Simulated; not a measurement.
Lr XLV, 59 electrons, occupied as [Kr] 4d10 4f13. Calculated with a radial shooting solver on a logarithmic mesh with Libxc functionals: scalar-relativistic Kohn-Sham, r2SCAN, spin-polarised, spherical densities, finite nucleus; open shells are filled with parallel spins first (spin-orbit coupling, left out, can overturn this in heavy ions); meta-GGA in the generalised Kohn-Sham scheme; Fermi nuclear charge, rms radius 5.95 fm (estimated from 0.836 A^(1/3) + 0.57 fm).

Normalised radial functions P(r) = r R(r), r in bohr:

r          4s down    4p up    4d up
0.0005514   0.3064   0.0072   0.0000
0.0006217   0.3292   0.0087   0.0000
0.0007009   0.3531   0.0105   0.0000
0.0007903   0.3780   0.0126   0.0001
0.000891    0.4040   0.0152   0.0001
0.001005    0.4309   0.0183   0.0001
0.001133    0.4584   0.0221   0.0002
0.001277    0.4864   0.0266   0.0002
0.00144     0.5146   0.0320   0.0003
0.001624    0.5425   0.0385   0.0004
0.001831    0.5698   0.0463   0.0005
0.002064    0.5957   0.0556   0.0007
0.002327    0.6195   0.0667   0.0010
0.002624    0.6404   0.0799   0.0014
0.002958    0.6573   0.0957   0.0018
0.003336    0.6689   0.1144   0.0025
0.003761    0.6739   0.1364   0.0034
0.00424     0.6707   0.1624   0.0047
0.004781    0.6575   0.1928   0.0064
0.00539     0.6325   0.2282   0.0087
0.006078    0.5937   0.2690   0.0118
0.006853    0.5392   0.3158   0.0160
0.007726    0.4674   0.3689   0.0216
0.008711    0.3769   0.4283   0.0291
0.009822    0.2669   0.4939   0.0392
0.01107     0.1377   0.5648   0.0525
0.01249    -0.0094   0.6397   0.0700
0.01408    -0.1712   0.7162   0.0929
0.01587    -0.3425   0.7912   0.1227
0.0179     -0.5157   0.8598   0.1607
0.02018    -0.6803   0.9160   0.2090
0.02275    -0.8235   0.9525   0.2693
0.02565    -0.9300   0.9604   0.3434
0.02892    -0.9832   0.9302   0.4326
0.03261    -0.9667   0.8523   0.5375
0.03677    -0.8670   0.7186   0.6574
0.04146    -0.6760   0.5244   0.7894
0.04674    -0.3951   0.2700   0.9280
0.0527     -0.0380  -0.0360   1.0642
0.05942     0.3663  -0.3756   1.1849
0.067       0.7734  -0.7192   1.2731
0.07554     1.1256  -1.0270   1.3088
0.08517     1.3591  -1.2517   1.2702
0.09603     1.4146  -1.3452   1.1374
0.1083      1.2510  -1.2674   0.8965
0.1221      0.8592  -0.9976   0.5452
0.1376      0.2715  -0.5439   0.0965
0.1552     -0.4373   0.0515  -0.4185
0.175      -1.1602   0.7140  -0.9513
0.1973     -1.7789   1.3468  -1.4419
0.2224     -2.1918   1.8511  -1.8279
0.2508     -2.3410   2.1501  -2.0588
0.2828     -2.2274   2.2084  -2.1075
0.3188     -1.9080   2.0413  -1.9789
0.3595     -1.4756   1.7087  -1.7086
0.4053     -1.0278   1.2948  -1.3537
0.457      -0.6406   0.8841  -0.9789
0.5152     -0.3540   0.5398  -0.6412
0.5809     -0.1715   0.2917  -0.3766
0.655      -0.0718   0.1378  -0.1960
0.7385     -0.0256   0.0561  -0.0891
0.8327     -0.0076   0.0193  -0.0348
0.9388     -0.0018   0.0055  -0.0115

4s down: eigenvalue -3724.0 eV, 3 radial nodes at r = 0.0124, 0.0533, 0.144 bohr, <r> = 0.262 bohr, 90 % of the charge inside 0.373 bohr. 4p up: eigenvalue -3158.3 eV, 2 radial nodes at r = 0.0520, 0.154 bohr, <r> = 0.285 bohr, 90 % of the charge inside 0.409 bohr. 4d up: eigenvalue -2682.5 eV, 1 radial node at r = 0.141 bohr, <r> = 0.291 bohr, 90 % of the charge inside 0.426 bohr.

The run behind this took 0.17 s of wall time on one thread (processor not recorded).
